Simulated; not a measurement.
The numbers below are computed, except where a source is named.
Species: neutral livermorium. Configuration: [Rn] 5f14 6d10 7s2 7p4 (a chosen configuration; the ground configuration is not known). Level of theory: non-relativistic Kohn-Sham, exchange-only r2SCAN, spin-polarised, spherical densities, point nucleus; open shells are filled with parallel spins first (spin-orbit coupling, left out, can overturn this in heavy ions); meta-GGA in the generalised Kohn-Sham scheme; relativity is left out, which matters for an element this heavy (a radial shooting solver on a logarithmic mesh with Libxc functionals).

Unscreened Slater integrals over Kohn-Sham orbitals (hartree). They are taken over the spin-up orbitals.

F0(7p,7p): 0.28679
F2(7p,7p): 0.15699
F0(7p,7s): 0.30916
G1(7p,7s): 0.20766
F0(7p,6d): 0.35495
F2(7p,6d): 0.10571
G1(7p,6d): 0.030313
G3(7p,6d): 0.027785
F0(7s,7s): 0.33951
F0(7s,6d): 0.41030
G2(7s,6d): 0.052992
F0(6d,6d): 0.65990
F2(6d,6d): 0.35702
F4(6d,6d): 0.24321

Derived for the open shells (J is the average intra-shell exchange parameter used in DFT+U). 7p: J = F2/5 = 0.03140 hartree.

Time and hardware: the calculation behind this took 0.24 s of wall time on one thread of Arm Neoverse V2. The host was shared, so the time is rough.
